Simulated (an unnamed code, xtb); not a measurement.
Two structures of C2H6ClGa

We compare I, `C[CH2][GaH][Cl]`, a singlet, with II, a singlet given by its coordinates. Both are isolated molecules in the gas phase, relaxed with B3LYP-D3(BJ)/def2-SVP; the shapes shown needn't be the lowest conformers.

I (Å):

```tsv
atom	x (Å)	y (Å)	z (Å)
C	0.7500	0.4904	-0.4200
C	0.7763	-1.0343	-0.5527
Cl	-1.5469	-0.2967	2.1249
Ga	-0.4310	1.2020	0.9962
H	0.4284	0.9703	-1.3624
H	-0.7046	2.6772	1.4476
H	1.7588	0.8949	-0.2196
H	1.1181	-1.5173	0.3760
H	-0.2237	-1.4408	-0.7698
H	1.4509	-1.3565	-1.3637
```

II (Å):

```xyz
10

C     1.5619    0.3534    1.0503
C     0.2505   -0.3786    1.2107
Cl   -0.1788   -0.5370    3.0392
Ga   -1.5005    0.5405    0.9382
H     0.3035   -1.4187    0.8646
H     1.8044    0.4093   -0.0253
H    -2.7727   -0.3291    0.6521
H     1.5066    1.3830    1.4357
H     2.3945   -0.1622    1.5575
H    -1.5055    2.0984    1.1286
```

Close contacts (Å): C1–C2 1.51, C2–Cl3 1.88, C2–Ga4 2.00, Cl3–Ga4 2.71, C1–H6 1.10, C1–H8 1.10, C1–H9 1.10, C2–H5 1.10, Ga4–H7 1.57, Ga4–H10 1.57.

Runs give these differences E(II) − E(I): GFN2-xTB +39.4 kcal/mol; HF/STO-3G +42.8 kcal/mol (at GFN2-xTB geometries); r2SCAN-D4/def2-SVP +45.7 kcal/mol (at GFN2-xTB geometries).

Question: Estimate E(II) − E(I) at the level CCSD(T)/def2-SVP + ΔMP2/def2-TZVPP.

Answer: Calculated at CCSD(T)/def2-SVP + ΔMP2/def2-TZVPP: E(II) − E(I) = +44.3 kcal/mol, so structure I lies lower.

Level by level:

| level | geometry | E(II) − E(I) (kcal/mol) | departure from the last row (kcal/mol) | job, with rough time for the two |
| --- | --- | --- | --- | --- |
| GFN2-xTB | GFN2-xTB | +39.4 | −4.9 | optimisation |
| HF/STO-3G | GFN2-xTB | +42.8 | −1.5 | single point, 0.5 s |
| r2SCAN-D4/def2-SVP | GFN2-xTB | +45.7 | +1.4 | single point, 4.1 s |
| B3LYP-D3(BJ)/def2-SVP | B3LYP-D3(BJ)/def2-SVP | +44.4 | +0.1 | optimisation, 40 s |
| HF/def2-SVP | B3LYP-D3(BJ)/def2-SVP | +49.7 | +5.4 | part of the CCSD(T) run |
| MP2/def2-SVP | B3LYP-D3(BJ)/def2-SVP | +47.2 | +2.9 | part of the CCSD(T) run |
| CCSD(T)/def2-SVP | B3LYP-D3(BJ)/def2-SVP | +45.4 | +1.1 | single point |
| CCSD(T)/def2-SVP + ΔMP2/def2-TZVPP | B3LYP-D3(BJ)/def2-SVP | +44.3 |  | single point, 32 s |

None of the levels shown reverses the order. The largest departure from CCSD(T)/def2-SVP + ΔMP2/def2-TZVPP is that of HF/def2-SVP, 5.4 kcal/mol. The last row adds to CCSD(T) the change of the MP2 difference between the two basis sets, here −1.1 kcal/mol.

With harmonic frequencies from B3LYP-D3(BJ)/def2-SVP (ideal gas, rigid rotor, one conformer each, 400 K, 1 atm): on the last row, ΔE + ΔZPE = +42.1 kcal/mol. A mode under 50 cm⁻¹ makes harmonic enthalpies and free energies unreliable, so none is given.

The correlated steps freeze 16 core orbitals; the filled d shell of Ga is correlated, in a basis made for valence electrons. Programs: unnamed code, xtb 6.7.1; the last row on 2 threads of Arm Neoverse V1 on a shared host.
